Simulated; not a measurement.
Molecular dynamics of CH5BClN

Input file:

```yaml
crystal:
  periodic: [false, false, false]
  atoms:
    - { symbol: B, position_ang: [0.036122, -0.109495, -0.078715] }
    - { symbol: Cl, position_ang: [0.053084, -0.510796, 1.675595] }
    - { symbol: "N", position_ang: [1.275947, -0.005188, -0.710862] }
    - { symbol: H, position_ang: [2.155884, -0.142947, -0.232612] }
    - { symbol: H, position_ang: [1.363488, 0.216473, -1.692919] }
    - { symbol: C, position_ang: [-1.339804, 0.100603, -0.802845] }
    - { symbol: H, position_ang: [-1.963089, -0.798567, -0.715106] }
    - { symbol: H, position_ang: [-1.907293, 0.909736, -0.325354] }
    - { symbol: H, position_ang: [-1.234539, 0.340179, -1.867882] }
basis:
  gaussian: { orbitals: "6-31G*" }
hamiltonian:
  xc: r2scan
md:
  timestep: 0.25
  n_steps: 100
  ensemble: nvt_langevin
  temperature: 1500.0
  initial_velocities: maxwell_boltzmann
  seed: 718776
  friction: 0.005
```

Run as:

```bash
$ dft run input.yaml --threads 1 --pin off --max-ram 2048MiB --backend cpu --events-out ev --progress --plain --runs-dir out
```

It starts from a relaxed structure.

Output, in part (one step line in 4, the closing report, with atoms numbered from 0):

```
md step     0: t =     0.00 fs  T =  1333.3 K  F+E_penalty+E_count = -15806.88635147 eV  E_kin = 1.551120 eV  (27 SCF iters)
md step     4: t =     1.00 fs  T =  1279.8 K  F+E_penalty+E_count = -15806.76776027 eV  E_kin = 1.488880 eV  (28 SCF iters)
md step     8: t =     2.00 fs  T =  1043.4 K  F+E_penalty+E_count = -15806.56516187 eV  E_kin = 1.213841 eV  (28 SCF iters)
md step    12: t =     3.00 fs  T =  1035.5 K  F+E_penalty+E_count = -15806.49348717 eV  E_kin = 1.204676 eV  (30 SCF iters)
md step    16: t =     4.00 fs  T =  1029.9 K  F+E_penalty+E_count = -15806.47820339 eV  E_kin = 1.198095 eV  (29 SCF iters)
md step    20: t =     5.00 fs  T =   996.4 K  F+E_penalty+E_count = -15806.37783246 eV  E_kin = 1.159192 eV  (31 SCF iters)
md step    24: t =     6.00 fs  T =   831.4 K  F+E_penalty+E_count = -15806.21275821 eV  E_kin = 0.967240 eV  (31 SCF iters)
md step    28: t =     7.00 fs  T =   763.6 K  F+E_penalty+E_count = -15806.08512566 eV  E_kin = 0.888288 eV  (31 SCF iters)
md step    32: t =     8.00 fs  T =   720.1 K  F+E_penalty+E_count = -15806.07799066 eV  E_kin = 0.837758 eV  (31 SCF iters)
md step    36: t =     9.00 fs  T =   756.6 K  F+E_penalty+E_count = -15806.18988659 eV  E_kin = 0.880141 eV  (31 SCF iters)
md step    40: t =    10.00 fs  T =   844.7 K  F+E_penalty+E_count = -15806.28401463 eV  E_kin = 0.982644 eV  (30 SCF iters)
md step    44: t =    11.00 fs  T =   846.5 K  F+E_penalty+E_count = -15806.27035306 eV  E_kin = 0.984727 eV  (31 SCF iters)
md step    48: t =    12.00 fs  T =   783.2 K  F+E_penalty+E_count = -15806.20972931 eV  E_kin = 0.911091 eV  (30 SCF iters)
md step    52: t =    13.00 fs  T =   779.3 K  F+E_penalty+E_count = -15806.19741120 eV  E_kin = 0.906635 eV  (30 SCF iters)
md step    56: t =    14.00 fs  T =   808.5 K  F+E_penalty+E_count = -15806.19398710 eV  E_kin = 0.940571 eV  (30 SCF iters)
md step    60: t =    15.00 fs  T =   723.4 K  F+E_penalty+E_count = -15806.11898075 eV  E_kin = 0.841507 eV  (30 SCF iters)
md step    64: t =    16.00 fs  T =   686.2 K  F+E_penalty+E_count = -15805.99155479 eV  E_kin = 0.798276 eV  (30 SCF iters)
md step    68: t =    17.00 fs  T =   571.3 K  F+E_penalty+E_count = -15805.88282996 eV  E_kin = 0.664572 eV  (31 SCF iters)
md step    72: t =    18.00 fs  T =   571.6 K  F+E_penalty+E_count = -15805.84746919 eV  E_kin = 0.664962 eV  (30 SCF iters)
md step    76: t =    19.00 fs  T =   615.1 K  F+E_penalty+E_count = -15805.86269266 eV  E_kin = 0.715621 eV  (28 SCF iters)
md step    80: t =    20.00 fs  T =   593.3 K  F+E_penalty+E_count = -15805.87407166 eV  E_kin = 0.690219 eV  (31 SCF iters)
md step    84: t =    21.00 fs  T =   594.0 K  F+E_penalty+E_count = -15805.90540502 eV  E_kin = 0.691007 eV  (30 SCF iters)
md step    88: t =    22.00 fs  T =   722.8 K  F+E_penalty+E_count = -15806.04684396 eV  E_kin = 0.840860 eV  (30 SCF iters)
md step    92: t =    23.00 fs  T =   934.6 K  F+E_penalty+E_count = -15806.23412232 eV  E_kin = 1.087290 eV  (29 SCF iters)
md step    96: t =    24.00 fs  T =   963.9 K  F+E_penalty+E_count = -15806.27817018 eV  E_kin = 1.121295 eV  (31 SCF iters)
md step   100: t =    25.00 fs  T =  1005.5 K  F+E_penalty+E_count = -15806.22339890 eV  E_kin = 1.169691 eV  (28 SCF iters)
Total energy: -15806.22340552 eV, -580.8679963099 hartree
Atom 0 at    -0.032606    -0.168366    -0.140022 Å, force    -0.084197    -0.002114     0.974831 eV/Å
Atom 1 at     0.078842    -0.388420     1.723818 Å, force    -1.213548    -0.034819    -0.509713 eV/Å
Atom 2 at     1.301417     0.063116    -0.477827 Å, force     1.866152     1.783042    -1.968034 eV/Å
Atom 3 at     1.906965     0.464887     0.277991 Å, force    -0.618559    -0.943311    -1.096414 eV/Å
Atom 4 at     1.675525     0.335510    -1.447994 Å, force    -1.031062    -0.597527     1.860816 eV/Å
Atom 5 at    -1.350116    -0.191303    -1.068800 Å, force     1.224618     2.957722     1.039077 eV/Å
Atom 6 at    -2.072030    -0.906830    -0.795814 Å, force    -0.987200    -1.160909     0.218302 eV/Å
Atom 7 at    -1.869980     0.852546    -0.994409 Å, force     0.829126    -1.590474     0.133291 eV/Å
Atom 8 at    -1.044609    -0.244222    -2.101296 Å, force     0.014672    -0.411610    -0.652156 eV/Å
Dipole moment:     0.192142     0.273459    -0.606218 e Å
```

All steps were run. The mean temperature of the second half is 52 % below the set value. A run of 0.025 ps of so small a system gives no equilibrium averages.

The same pairs are bonded in the first frame and the last. Pairs count as bonded within 1.25 times the sum of covalent radii (0.12 Å more for H–H).

Last frame:

```xyz
9
Properties=species:S:1:pos:R:3
B -0.033 -0.168 -0.140
Cl 0.079 -0.388 1.724
N 1.301 0.063 -0.478
H 1.907 0.465 0.278
H 1.675 0.336 -1.448
C -1.350 -0.191 -1.069
H -2.072 -0.907 -0.796
H -1.870 0.853 -0.994
H -1.045 -0.244 -2.101
```

Run time: 6.5 min on 1 thread of Arm Neoverse V2, with other jobs on the host, peak memory 0.14 GiB.
